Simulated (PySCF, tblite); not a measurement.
Isomers of C7H7 (doublet state). Level: GFN2-xTB in tblite, geometry and Hessian alike; calculated harmonic values, unscaled, isolated species. Errors from tens to a few hundred cm⁻¹ against measured bands are possible. One conformer each. Open shells enter through the occupations alone, without spin polarisation, and single modes of such species can be off by tens of per cent.

Electronic energies: B3LYP/pcH-1 single points on the GFN2-xTB geometries (PySCF, gas phase).

```
              SMILES  electronic energy, lowest = 0 (kJ/mol)
  C#C/C=C(/[CH2])C=C                                     0.0
  C#C[C@H]1[CH]CC=C1                                    38.8
  C=C/C(C)=C1[C]=C/1                                   161.5
[H]/[C]=C/C(C)=C\C#C                                   106.6
```

**Question.** How do GFN2-xTB zero-point energies change the relative energies?

**Answer.** 
```tsv
SMILES	ZPE (kJ/mol)	of it from modes above 1550 cm⁻¹	electronic (kJ/mol)	with ZPE, lowest = 0 (kJ/mol)	lowest mode (cm⁻¹)	rings
C#C/C=C(/[CH2])C=C	278.9	154.6	0.0	0.0	72	0
C#C[C@H]1[CH]CC=C1	283.5	151.0	38.8	43.4	84	1
[H]/[C]=C/C(C)=C\C#C	276.2	161.8	106.6	103.9	90	0
C=C/C(C)=C1[C]=C/1	280.1	148.8	161.5	162.7	109	1
```

The zero-point energies span 7.3 kJ/mol, from `[H]/[C]=C/C(C)=C\C#C` to `C#C[C@H]1[CH]CC=C1`. The order is unchanged.

**Question.** And how do the electronic energies of GFN2-xTB itself compare?

**Answer.** `C#C/C=C(/[CH2])C=C` 18.6; `C#C[C@H]1[CH]CC=C1` 0.0; `[H]/[C]=C/C(C)=C\C#C` 127.9; `C=C/C(C)=C1[C]=C/1` 174.6 kJ/mol, lowest = 0. Against the energies above, taken from the same isomer `C#C/C=C(/[CH2])C=C`, the largest difference is 57.4 kJ/mol.

**Question.** What do entropy and thermal enthalpy add at 298.15 K and 1 bar (rigid rotor, harmonic oscillator, one conformer each)?

**Answer.** 
| SMILES | point group | symmetry number | S (J/(mol K)) | H − H(0) (kJ/mol) | ZPE + H − H(0) − TS (kJ/mol) |
| --- | --- | --- | --- | --- | --- |
| C#C/C=C(/[CH2])C=C | C1 | 1 | 367.9 | 23.64 | 192.9 |
| C#C[C@H]1[CH]CC=C1 | C1 | 1 | 347.7 | 21.02 | 200.9 |
| C=C/C(C)=C1[C]=C/1 | C1 | 1 | 364.2 | 23.28 | 194.8 |

S holds R ln(2S + 1) for the spin.

Not tabulated: `[H]/[C]=C/C(C)=C\C#C` (point group not settled).

Wall-clock times with 14 atoms in the input: PySCF (4 runs), 40 to 74 s each. They ran on one thread of various Arm Neoverse processors. The times give a sense of scale. The hosts were shared with other jobs.
